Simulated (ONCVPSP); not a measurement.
## Building the ONCV potential for dysprosium (Dy) (PBE, scalar-relativistic).

dysprosium (Dy), optimised norm-conserving Vanderbilt (ONCV), made with ONCVPSP 4.0.1 (PBE, scalar-relativistic). Core [Kr] 4d10 5s2, reference 4f10 5p6 6s2. Waves: 6s: rc 2.90 bohr, ncon 4, nbas 7, qcut 2.7 1/bohr, 3 projectors, debl 0.8 Ha; 5p: rc 1.75 bohr, ncon 4, nbas 7, qcut 5 1/bohr, 3 projectors, debl 3.6 Ha; d scattering state at 0.17 Ha: rc 2.55 bohr, ncon 4, nbas 9, qcut 4.2 1/bohr, 2 projectors, debl 2.9 Ha; 4f: rc 0.95 bohr, ncon 3, nbas 7, qcut 17.9 1/bohr, 2 projectors, debl 1.2 Ha. Local part: polynomial inside 0.65 bohr (lpopt 1, dvloc0 2 Ha). Core correction: none.

All-electron outer shells of the reference configuration (PBE, scalar-relativistic, ld1.x):

```
shell  level (eV)  outermost node (bohr)  outermost maximum (bohr)
   5p      -25.35                   0.67                      1.33
   6s       -3.75                   1.57                      3.48
   4f       -3.11                      –                      0.54
```

(1) Does this generation succeed?

## Answers

(1) No. ONCVPSP 4.0.1 stopped with "sratom123: lschfb convergence ERROR n,l,iter= 4 3 4": the all-electron bound-state solver failed for one shell.

Run time: the ONCVPSP run behind this lasted 0.06 s of wall time on one thread (processor not recorded).
